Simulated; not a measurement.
Results of a calculation; reference values are marked as such.
Exchange energies: the exact (Fock) value of the Kohn-Sham orbitals and density-functional approximations, as 100 (|E| - |E exact|)/|E exact|, negative where the magnitude is too small. Species: Hs+ [Rn] 5f14 6d5 7s2; Cu [Ar] 3d10 4s1; Ca [Ar] 4s2; Gd3+ [Xe] 4f7; Ge4+ [Ar] 3d10. Code: a radial shooting solver on a logarithmic mesh with Libxc functionals. Model: non-relativistic Kohn-Sham, PBE, spin-polarised, spherical densities, point nucleus. Every spin shell is full or empty, so the densities are truly spherical. Functionals are evaluated on that one density, not self-consistently.

functional,Hs+,Cu,Ca,Gd3+,Ge4+
exact (hartree),-561.114,-65.5486,-35.1892,-235.773,-76.3357
LDA,-3.32,-5.62,-7.36,-4.21,-5.80
PBEsol,-1.60,-2.27,-3.25,-1.92,-2.58
PW91,+0.02,+0.50,-0.06,+0.12,+0.07
OPTX,+2.23,+1.11,+0.16,+1.67,+0.89
WC,-0.56,-0.60,-1.42,-0.63,-0.98
SOGGA,-1.60,-2.29,-3.29,-1.93,-2.60
G96,+0.47,+0.77,+0.12,+0.52,+0.39
r2SCAN,-0.26,+0.34,-0.02,-0.07,+0.03

Timing: 5 timed runs behind this needed 0.23 to 0.53 s of wall time each (median 0.3 s), on one thread (processor not recorded).
